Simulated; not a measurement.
A set of 12 reactions (substitution), with CCSD(T)/CBS values in kJ/mol:

| reaction | ΔE |
| --- | --- |
| `CBNC=[Se]` + H–F → `FC=[Se]` + `CBN` | 63.7 |
| `BCC(O)=S` + HI → `BCI` + `OC=S` | -4.2 |
| `[CH3][AlH][S][SiH3]` + `O[Si]1(Cl)CO1` → `CO[Si]1(Cl)CO1` + `[AlH2][S][SiH3]` | 103.6 |
| `BC#CC` + NH₃ → `BC#CN` + CH₄ | 11.8 |
| `OC([SiH3])S` + CH₃SH → `CSC([SiH3])S` + H₂O | -67.0 |
| `BC(C)C` + HCl → `BC(C)Cl` + CH₄ | -11.4 |
| `COCCC#N` + `COCCO` → `COCCOCCOC` + `C#N` | 77.8 |
| `F[SiH]([SiH3])C[SiH3]` + `FCS` → `FCSC[SiH3]` + `F[SiH2][SiH3]` | 61.5 |
| `NCN[SiH3]` + `C=N` → `C=NCN[SiH3]` + NH₃ | -22.8 |
| `Cc1ccc(C)[nH]1` + `N=C[SiH3]` → `C/N=C\[SiH3]` + `Cc1ccc[nH]1` | 32.0 |
| `[CH3][Zn][CH2][CH2][GeH3]` + NH₃ → `NC[CH2][GeH3]` + `[CH3][ZnH]` | 51.8 |
| `FC1=C[SiH2]1` + NH₃ → `NC1=C[SiH2]1` + H–F | -56.1 |

Computed with an electronic-structure code on PBE0-D4/def2-TZVP structures; ΔE is electronic, products minus reactants. CCSD(T)/CBS is the MP2 limit (def2-TZVPP, def2-QZVPP) plus CCSD(T) − MP2 in def2-TZVPP, frozen cores. This one scheme is used for every species. Functionals use def2-TZVPP. B3LYP here is the variant with VWN-RPA as its local correlation; programs differ in this. def2 core potentials past Kr. For Ge, I, Se outer-core shells are correlated without core-valence functions, which leaves a few kJ/mol of doubt a bond. Scalar relativity is left out up to krypton. One conformer a species, not always the lowest. Close contacts that the SMILES don't draw, and that count in the energies: I···B 2.50 Å in `BCI`; Cl···B 2.13 Å in `BC(C)Cl`.

Problem. Give the mean, mean absolute and largest difference (level minus CCSD(T)/CBS, kJ/mol) for: r2SCAN-D4, PBE0-D4, B3LYP-D4, ωB97X-V, B2PLYP, r2SCAN, PBE0, B3LYP, SCS-MP2/def2-TZVPP, HF/def2-QZVPP, MP2/def2-QZVPP, SCS-MP2/def2-QZVPP, HF/CBS(def2), CCSD/CBS(def2). (An estimate is asked.)

Solution. The program gave:
```csv
level,mean,mean absolute,largest
r2SCAN-D4,-1.9,7.4,-23.5
PBE0-D4,-1.5,6.0,-21.5
B3LYP-D4,-2.5,6.5,-21.0
ωB97X-V,-0.5,7.6,16.1
B2PLYP,-1.0,6.1,14.8
r2SCAN,-1.8,8.0,-23.6
PBE0,-1.0,7.5,-21.8
B3LYP,-1.5,10.5,26.0
SCS-MP2/def2-TZVPP,0.0,2.4,-4.4
HF/def2-QZVPP,3.4,14.2,-31.0
MP2/def2-QZVPP,-0.1,5.0,-10.3
SCS-MP2/def2-QZVPP,-0.1,1.8,4.7
HF/CBS(def2),3.4,14.2,-31.0
CCSD/CBS(def2),1.5,2.4,6.1
```

The largest T1 diagnostic in the set is 0.018, for `OC=S` (customary mark 0.02).

CCSD(T)/CBS is a level of theory with its own doubt, and the functionals carry their triple-zeta basis error, so these figures describe this set and don't rank the functionals.

Wall-clock times of runs on species here (2 to 23 atoms): PBE0-D4/def2-TZVPP single point (43 runs), 0.15 to 6 s each on 2 to 5 threads, plus one NVIDIA H100 GPU for 4 of the runs; CCSD(T)/def2-QZVPP single point (10 runs), 0.75 to 38 s each on 2 to 4 threads; PBE0-D4/def2-TZVP relaxation (43 runs), 0.65 to 61 s each on 2 to 5 threads, plus one NVIDIA H100 GPU for 5 of the runs; PBE0-D4/def2-TZVP vibrational analysis (31 runs), 0.8 s to 7.5 min each on 2 to 4 threads, plus one NVIDIA H100 GPU for 2 of the runs. They ran on various AMD EPYC, Arm Neoverse and Intel Xeon processors (where recorded). Some hosts and some GPUs were shared, so the times are rough. The program was a development build.
